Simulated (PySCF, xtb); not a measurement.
C2H4AlCl, SMILES C=[CH][AlH][Cl].

GFN2-xTB (xtb) at its own geometry gives an orbital gap of 3.93 eV and a dipole moment of 1.45 D.

The structure is a stationary point at PBE0-D3(BJ)/def2-SVP. One conformer was computed; it need not be the lowest.

Q: What does M06-2X/def2-TZVPD in PySCF give? (The exact figures need the calculation; the answer reports its results.)

A: gap 8.37 eV (levels -9.48 and -1.11 eV), dipole 1.90 D.
